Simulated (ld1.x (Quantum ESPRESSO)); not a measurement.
# Configuration tests for Rb (ultrasoft)

ld1.x (Quantum ESPRESSO) 7.5 input, shortened:

```
&input
   title='Rb', zed=37., rel=2, dft='PZ', iswitch=3,
   config='[Kr] 4d0 5s0 5p1', rel_dist='average'
 /
 &inputp
   pseudotype=3, tm=.true., lloc=-1, rcloc=1.60,
   nlcc=.true., new_core_ps=.true., rcore=1.10
 /
6
4S  1  0   2.00   0.00  1.90  2.05  0.0
5S  2  0   0.00   0.00  1.90  2.05  0.0
4P  2  1   6.00   0.00  2.30  2.60  0.0
5P  3  1   1.00   0.00  2.30  2.60  0.0
4D  3  2   0.00   0.00  3.35  4.30  0.0
4D  3  2   0.00   0.80  3.35  4.30  0.0
 &test
   configts(1)='4s2 4p6 4d0 5s0 5p1'
 /
```

Open shells are filled in proportion to 2j + 1 (rel_dist='average').

Energies are relative to the spin-unpolarised reference configuration 4s2 4p6 4d0 5s0 5p1; without spin polarisation the order of configurations can differ from experiment. The frozen-core shift is the all-electron ΔE with the core orbitals held at their reference shape minus the fully relaxed ΔE.

Its overlap operator is not positive definite in a basis up to 400 Ry (lowest eigenvalue p1/2 -0.29, p3/2 -0.22), so the file is unfit for use: the generalised eigenproblem breaks down once the basis is large enough, and its test numbers describe a broken file.

```
  valence configuration  charge  ΔE all-electron (eV)  error AE − PS (meV)  frozen-core shift (meV)
    4s2 4p6 4d0 5s1 5p0       0                -1.620                 -241                      0.0
    4s2 4p6 4d0 5s0 5p0      +1                 2.657                 +172                      0.0
  4s2 4p6 4d0 5s0.5 5p0    +0.5                 0.039                  -97                     +0.1
    4s2 4p6 4d1 5s0 5p0       0                 0.696                 +169                     +0.1
4s2 4p6 4d0.5 5s0.5 5p0       0                -0.463                  -47                     +0.1
    4s1 4p6 4d0 5s1 5p0      +1                36.208                -1089                      +13
    4s2 4p5 4d0 5s1 5p0      +1                19.630                 -921                     +4.5
```

A Bessel basis up to 400 Ry misses an occupied level by 0.55 Ry, so cutoffs and ghosts were not judged.  The potential misses its own reference levels by up to 0.3 eV.

Cost: the run behind this took 5.5 s of wall time on one thread (processor not recorded).
